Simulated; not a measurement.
Isolated molecules relaxed with PBE0-D4/def2-TZVP; ΔE leaves out vibrations. CCSD(T)/CBS adds triple-zeta CCSD(T) − MP2 to the extrapolated MP2 energy (def2 sets, frozen cores). DFT in def2-TZVPP. B3LYP here is the variant with VWN-RPA as its local correlation; programs differ in this. For Br, Ge outer-core shells are correlated without core-valence functions, which leaves a few kJ/mol of doubt a bond. Scalar relativity is left out up to krypton. Each species was taken in one conformer, which may not be the lowest.

Consider the cleavage of the Si–Ge bond: `[CH3][GeH]([SiH3])[Cl]` + `C=C(N)Br` → `C=C(Br)N[SiH3]` + `[CH3][GeH2][Cl]`.

`[CH3][GeH]([SiH3])[Cl]`:

```xyz
11

C    -1.579   -0.710   -0.564
Ge   -0.166   -0.315    0.715
Si    1.730    0.796   -0.207
Cl   -1.011    1.076    2.161
H    -1.884    0.203   -1.075
H    -2.439   -1.130   -0.042
H    -1.223   -1.431   -1.303
H     0.207   -1.569    1.530
H     1.278    2.036   -0.889
H     2.398   -0.090   -1.199
H     2.689    1.136    0.874
```

`C=C(N)Br`:

Cartesian coordinates in Å:
```
C 0.918 0.768 0.233
C 0.114 -0.286 0.149
N -1.209 -0.307 -0.228
Br 0.729 -2.000 0.679
H 1.915 0.686 0.637
H 0.569 1.742 -0.091
H -1.512 -1.144 -0.700
H -1.524 0.540 -0.678
```

`C=C(Br)N[SiH3]`:

Z-matrix (Å, degrees):
```
Si
N 1 1.738
H 1 1.486 2 111.8
H 1 1.484 2 110.1 3 120.4
H 1 1.482 2 105.1 3 -119.5
C 2 1.373 1 124.6 3 -63.7
H 2 1.006 1 120.0 3 114.0
Br 6 1.901 2 113.2 1 -170.1
C 6 1.330 2 127.1 1 8.5
H 9 1.085 6 120.3 2 3.7
H 9 1.078 6 121.5 2 -176.4
```

`[CH3][GeH2][Cl]`:

```xyz
8

C     0.981   -0.086    0.406
Ge   -0.748   -0.031   -0.471
Cl   -2.068    1.157    0.766
H     0.881   -0.537    1.394
H     1.373    0.925    0.515
H     1.681   -0.678   -0.186
H    -1.401   -1.417   -0.585
H    -0.700    0.666   -1.839
```

```tsv
level	ΔE (kJ/mol)	difference from CCSD(T)/CBS
PBE-D4	-16.3	17.2
r2SCAN-D4	-27.0	6.5
B3LYP-D4	-30.6	2.9
ωB97X-V	-32.2	1.3
ωB97M-V	-34.0	-0.5
B2PLYP	-34.0	-0.5
PBE	-15.3	18.2
B3LYP	-29.0	4.5
HF/def2-TZVPP	-44.2	-10.7
SCS-MP2/def2-TZVPP	-41.1	-7.6
CCSD/def2-TZVPP	-34.8	-1.3
HF/def2-QZVPP	-46.1	-12.6
MP2/def2-QZVPP	-39.9	-6.4
SCS-MP2/def2-QZVPP	-41.9	-8.4
MP2/CBS(def2)	-39.2	-5.7
CCSD/CBS(def2)	-34.5	-1.0
CCSD(T)/CBS	-33.5	0
```

Largest T1 diagnostic among the species: 0.010.

In def2-TZVPP, CCSD(T) changes the Hartree–Fock value by +10.4 kJ/mol (the triples alone add +1.0 kJ/mol) and MP2 changes it by +4.8 kJ/mol. From PBE to PBE0 (25 % exact exchange), in def2-TZVPP and without D4, ΔE moves by −5.5 kJ/mol.

CCSD(T)/CBS has its own doubt, a few kJ/mol and more with outer-core shells, so smaller differences from it don't rank the levels.

Wall-clock times of runs on species here (8 to 11 atoms): PBE-D4/def2-TZVPP single point (4 runs), 2.7 to 3.4 s each; r2SCAN-D4/def2-TZVPP single point (4 runs), 6 to 7.5 s each; B97M-V/def2-TZVPP single point (3 runs), 11 to 13 s each; wB97M-V/def2-TZVPP single point (4 runs), 14 to 18 s each; PBE0-D4/def2-TZVP relaxation (4 runs), 16 to 86 s each; CCSD(T)/def2-TZVPP single point (4 runs), 81 s to 5.9 min each. They ran on 2 to 4 threads of Arm Neoverse V1 (where recorded). Some hosts were shared, so the times are rough. The program was a development build.
